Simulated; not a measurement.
Reaction (formal exchange of groups at a C–Ga bond): `C[CH2][Ga]([OH])[F]` + `SBCl` → `CCB(S)Cl` + `[OH][GaH][F]`

Program: an electronic-structure code. Geometries: PBE0-D4/def2-TZVP. ΔE: electronic, gas phase. CBS: MP2 limit from def2 TZ/QZ plus the TZ coupled-cluster correction, frozen cores. This one scheme is used for every species. For Ga outer-core shells are correlated without core-valence functions, which leaves a few kJ/mol of doubt a bond. Scalar relativity is left out up to krypton. One conformer a species, not always the lowest.

`C[CH2][Ga]([OH])[F]`:

```xyz
11

C     0.703    1.025   -0.729
C     0.876   -0.095    0.289
Ga   -0.768   -1.055    0.741
O    -2.422   -0.807    0.135
F    -0.744   -2.374    1.897
H     1.655    1.520   -0.938
H     0.318    0.653   -1.682
H     0.011    1.793   -0.376
H     1.590   -0.846   -0.063
H     1.286    0.284    1.230
H    -2.505   -0.096   -0.504
```

`SBCl`:

Cartesian coordinates in Å:
```
S -0.287 -1.308 -0.088
B 0.100 0.396 0.242
Cl 0.311 0.900 1.900
H -0.342 -1.184 -1.425
H 0.219 1.197 -0.629
```

`CCB(S)Cl`:

Z-matrix (Å, degrees):
```
C
C 1 1.526
H 1 1.092 2 111.2
H 1 1.091 2 111.2 3 119.7
H 1 1.092 2 111.1 3 -120.0
B 2 1.564 1 116.1 3 -62.9
H 2 1.101 1 109.2 3 178.3
H 2 1.095 1 110.4 3 63.2
Cl 6 1.764 2 120.6 1 -35.4
S 6 1.792 2 124.7 1 146.8
H 10 1.344 6 96.7 2 -2.7
```

`[OH][GaH][F]`:

Cartesian coordinates in Å:
```
O -0.657 0.413 1.051
Ga 0.137 -0.116 -0.442
F -0.898 0.128 -1.826
H -0.128 0.299 1.844
H 1.545 -0.725 -0.626
```

```
              species  CCSD(T)/CBS(def2) energy (Eh)
`C[CH2][Ga]([OH])[F]`                    -2178.71042
               `SBCl`                     -883.61129
           `CCB(S)Cl`                     -962.14888
       `[OH][GaH][F]`                    -2100.17635
```

(1) Work out ΔE.

Largest T1 diagnostic among the species: 0.015.

Answers

(1) ΔE = (-962.14888) + (-2100.17635) − (-2178.71042) − (-883.61129) = -0.00352 Eh = -0.10 eV.

The D4 term adds −0.05 eV with B3LYP and −0.03 eV with PBE0; it sums over pairs of atoms, weighted by their polarisabilities, and B3LYP, whose exchange is more repulsive, gets the larger term. From BLYP to BHLYP (50 % exact exchange), in def2-TZVPP and without D4, ΔE moves by −0.08 eV.

B3LYP here is the variant with VWN-RPA as its local correlation; programs differ in this.

Wall-clock times of runs on species here (5 to 11 atoms): PBE0-D4/def2-TZVPP single point (4 runs), 1.3 to 3.9 s each; PBE0-D4/def2-TZVP relaxation (4 runs), 7 s to 3 min each; CCSD(T)/def2-TZVPP single point (4 runs), 8.5 s to 5.4 min each; PBE0-D4/def2-TZVP vibrational analysis (4 runs), 26 s to 2.9 min each. They ran on 2 to 4 threads of Arm Neoverse V1 (where recorded). Some hosts were shared, so the times are rough. The program was a development build.
